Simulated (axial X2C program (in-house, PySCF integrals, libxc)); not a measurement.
## DsF: a run with one poor setting

Calculated with an in-house relativistic program for diatomic molecules. Two-component (2c) means X2C with spin–orbit coupling and atomic mean-field two-electron Coulomb and Gaunt terms. Basis: Ds dyall-v2z [12s14p11d8f], F dyall-v2z [5s4p1d] (cores contracted in-house); Gaussian nuclei, density fitting, unrestricted open shells. Masses: Ds 281 u (mass number), F 18.998 u.

One setting of this run was spoiled on purpose, so its numbers are not properties of DsF. Level: PBE0, two-component; state Ω = 5/2 (⟨Sz⟩ = 0.54, ⟨Lz⟩ = 1.96 at PBE0).

| R (Å) | E − E(lowest point) (eV) | SCF iterations |
| --- | --- | --- |
| 1.677 | 1.3487 | 11 |
| 1.754 | 0.5300 | 11 |
| 1.812 | 0.1970 | 12 |
| 1.870 | 0.0357 | 12 |
| 1.928 | 0.0000 | 9 |
| 1.996 | 0.0699 | 13 |
| 2.063 | 0.2208 | 13 |
| 2.150 | 0.4869 | 12 |
| 2.256 | 0.8674 | 15 |
| 2.410 | 1.4225 | 40 |

Fit: Re 1.919 Å, ωe 655.3 cm⁻¹, residual 0.43 microhartree, De 2.83 eV.

Output at the reference distance:

```
two-component X2C + atomic mean field  PBE0
basis functions 187  fitting functions 1048  grid points 456
iter        total energy     max residual
   1     -45070.227309362     2.11e+00
   2     -45070.232549276     6.50e-04
   3     -45070.232547584     8.34e-04
   4     -45070.232555092     2.13e-04
   5     -45070.232555332     1.21e-04
   6     -45070.232555458     5.26e-05
   7     -45070.232555501     1.16e-05
   8     -45070.232555505     6.57e-06
   9     -45070.232555506     2.95e-06
converged
one-electron -61105.12269143  Coulomb 16526.55177361  exact exchange -172.49892980  xc functional -532.50222208  nuclear repulsion 271.72481266  atomic mean-field constant -58.38529847
```

Question: Which setting was spoiled?
A. too few iterations allowed
B. integration grid too coarse
C. density fitting set too sparse
D. virtual space cut too low
E. an excited determinant was followed

Answer: B. Integration grid too coarse: 45 radial and 6 angular points an atom against the usual 100 and 30 (atoms up to Ar take three quarters of the radial points).

Time and hardware: of two timed runs behind this (inputs of 2 atoms), the shorter took 9.2 s of wall time and the longer 21 s, on one thread of Intel Xeon at 2.3 GHz. The hosts were shared with other jobs, which can slow a run.
